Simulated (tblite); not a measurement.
C6H5O2 (doublet state).
Structure used (GFN2-xTB), in Å, numbered top down from 1:
```
atom  x, y, z in Å
O1     1.873   -1.396    1.376
C2     1.612   -0.694    0.427
O3     2.550   -0.333   -0.471
C4     0.297   -0.153    0.118
C5    -0.069    0.642   -0.938
C6    -1.483    0.917   -0.814
C7    -1.955    0.283    0.317
C8    -0.884   -0.385    0.916
H9     3.402   -0.720   -0.218
H10    0.570    1.002   -1.721
H11   -2.050    1.517   -1.502
H12   -2.966    0.298    0.679
H13   -0.901   -0.976    1.813
```

Computed geometry: GFN2-xTB, gas phase. This method treats the open shell by occupation alone, without spin polarisation.

Masses are those of the commonest isotopes; rigid-rotor values at the optimised geometry. The values belong to one conformer with, in the numbering `[O:1]=[C:2]([OH:3])[C:4]1[CH:5]=[CH:6][CH:7]=[CH:8]1`, O1–C2–O3–H 0°, O1–C2–C4–C5 180°.

**Question.** What are A, B and C (GHz)?

**Answer.** Ia = 96.29, Ib = 321.37, Ic = 417.67 u·Å²; 505379 MHz·u·Å²/I gives 5248, 1573 and 1210 MHz, that is A = 5.2485, B = 1.5726, C = 1.2100 GHz.

**Question.** What kind of rotor is it?

**Answer.** An asymmetric top. Ray's parameter κ = (2B − A − C)/(A − C) = -0.820; −1 is the prolate and +1 the oblate limit.

**Question.** What does the inertial defect say?

**Answer.** Planar: Δ = Ic − Ia − Ib = 0.00 u·Å². For a rigid frame Δ = −2 Σ m c², so it vanishes when all atoms lie in the ab plane; here none is more than 0.01 Å from it.

**Question.** List the rotational levels J(Ka,Kc) to J = 2 (cm⁻¹).

**Answer.** Above 0(0,0):
J = 1: 1(0,1) 0.0928, 1(1,1) 0.2154, 1(1,0) 0.2275
J = 2: 2(0,2) 0.2776, 2(1,2) 0.3890, 2(1,1) 0.4253, 2(2,1) 0.7931, 2(2,0) 0.7939

For this open shell read J as N, the rotation without spin; fine and hyperfine splittings come on top. Its GFN2-xTB frequencies are all real (lowest 70 cm⁻¹). Constants of a rigid frame at the computed geometry: no zero-point averaging, no centrifugal distortion.

Wall-clock times with 13 atoms in the input: GFN2-xTB geometry optimisation, 0.11 s; GFN2-xTB harmonic vibrations run, 0.3 s. They ran on one thread of Arm Neoverse V2. Each time covers all that its run computed. The hosts were shared, so the times are rough.
